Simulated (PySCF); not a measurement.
Several orderings of computed values.

Species are written as SMILES; each is one conformer at its optimised geometry, gas phase, non-relativistic unless stated. Electronic properties by PySCF.

The conformers computed, where there is a choice (atom-mapped SMILES and torsion angles):
- `[CH3:1][O:2][CH2:3][CH2:4][C+:5]([CH3:6])[CH3:7]`: C1–O2–C3–C4 -83°, O2–C3–C4–C5 -64°, C3–C4–C5–C6 78°
- `[CH3:1][CH2:2][c:3]1[cH:4][cH:5][cH:6][s:7]1`: C1–C2–C3–C4 107°
- `[CH3:1][CH2:2][N:3]([SiH3:4])[SiH3:5]`: C1–C2–N3–Si4 84°
- `[CH3:1][CH2:2][C:3]([CH3:4])=[S:5]`: C1–C2–C3–C4 67°
- `[CH2:1]=[C:2]1[C@@H:3]([C@H:4]([F:5])[Cl:6])[C@@H:7]1[F:8]`: C2–C3–C4–F5 -84°
- `[CH:1]#[C:2][C:3]#[C:4][C@H:5]([CH3:6])[C:7]([CH3:8])=[O:9]`: C4–C5–C7–C8 -40°

The conformers of `P[SiH](P)N1CCCC1` and `C1C[C@@H]2CC[C@H](C1)C2` aren't listed.

(1) Rank by HOMO energy, lowest first (CAM-B3LYP/def2-SVPD at PBE0-D3(BJ)/def2-SVP geometries).
A. `F[C](F)(F)[Cu]<-[PH3]`
B. `P[SiH](P)N1CCCC1`
C. `CCC(C)=S`
D. `N([SiH3])(CC)[SiH3]`
E. `[C@H]12C[C@@H](CCC2)CC1`
F. `COCC[C+](C)C`
G. `CCC1=CC=CS1`

(2) Rank by static isotropic polarisability, highest first (CAM-B3LYP/def2-SVPD at PBE0-D3(BJ)/def2-SVP geometries).
A. `c1ccc(CC)s1`
B. `COCC[C+](C)C`
C. `F[C](F)(F)[Cu]<-[PH3]`
D. `S=C(C)CC`

(3) Give the two extremes of that set as polarisability volumes in Å³.

(4) Rank by electronic spatial extent ⟨r²⟩ about the centre of nuclear charge, lowest first (CAM-B3LYP/def2-SVPD at PBE0-D3(BJ)/def2-SVP geometries).
A. `CCN([SiH3])[SiH3]`
B. `c1csc(CC)c1`
C. `[SiH3][As]([SiH3])[SiH3]`
D. `F[C](F)(F)[Cu]<-[PH3]`
E. `C(CC)(C)=S`

(5) Rank by smallest rotational constant, lowest first (PBE0-D3(BJ)/def2-SVP).
A. `CCc1cccs1`
B. `C#CC#C[C@H](C)C(C)=O`
C. `C=C1[C@@H]([C@H](F)Cl)[C@@H]1F`
D. `CC(=S)CC`
E. `c1ccc2c(c1)CCO2`
F. `F[C](F)(F)[Cu]<-[PH3]`
G. `[SiH3][As]([SiH3])[SiH3]`
H. `CCN([SiH3])[SiH3]`

(6) By how much do the two ends of that ranking differ?

(7) Rank by dipole moment, highest first (CAM-B3LYP/def2-SVPD at PBE0-D3(BJ)/def2-SVP geometries).
A. `CCC(C)=S`
B. `[SiH3][As]([SiH3])[SiH3]`
C. `CCc1cccs1`
D. `F[C](F)(F)[Cu]<-[PH3]`
E. `CCN([SiH3])[SiH3]`

(8) Rank by HOMO–LUMO gap, highest first (CAM-B3LYP/def2-SVPD at PBE0-D3(BJ)/def2-SVP geometries).
A. `C1C[C@@H]2CC[C@H](C1)C2`
B. `[SiH3][As]([SiH3])[SiH3]`
C. `CCC(C)=S`
D. `P[SiH](P)N1CCCC1`
E. `C(N([SiH3])[SiH3])C`

(9) By how much do the two ends of that ranking differ?

## Answers

(1) F (-13.72 eV), E (-9.60 eV), D (-8.33 eV), A (-8.14 eV), G (-7.82 eV), C (-7.63 eV), B (-7.53 eV).

(2) A (87.3 au), B (77.1 au), D (72.1 au), C (65.2 au).

(3) `F[C](F)(F)[Cu]<-[PH3]`: 9.67 Å³; `CCc1cccs1`: 12.94 Å³.

(4) E (634 bohr²), A (867 bohr²), B (931 bohr²), C (1125 bohr²), D (1258 bohr²).

(5) B (0.667 GHz), C (0.809 GHz), F (0.864 GHz), E (1.109 GHz), G (1.259 GHz), A (1.354 GHz), H (1.560 GHz), D (2.091 GHz).

(6) By 1.424 GHz, between `CCC(C)=S` and `C#CC#C[C@H](C)C(C)=O`.

(7) D (9.12 D), A (3.03 D), E (0.90 D), C (0.70 D), B (0.38 D).

(8) A (10.89 eV), E (9.35 eV), B (9.06 eV), D (8.36 eV), C (6.79 eV).

(9) By 4.10 eV, between `C1C[C@@H]2CC[C@H](C1)C2` and `CCC(C)=S`.

Wall times: PBE0-D3(BJ)/def2-SVP geometry optimisation (8 runs, 9 to 17 atoms), 25 s to 2.3 min each; TDDFT CAM-B3LYP/def2-SVPD (8 runs, 9 to 22 atoms), 48 s to 8.9 min each. They ran on one thread of various AMD EPYC, Arm Neoverse and Intel Xeon processors (where recorded). This isn't a like-for-like benchmark. Some hosts were shared with other jobs, which can slow a run.
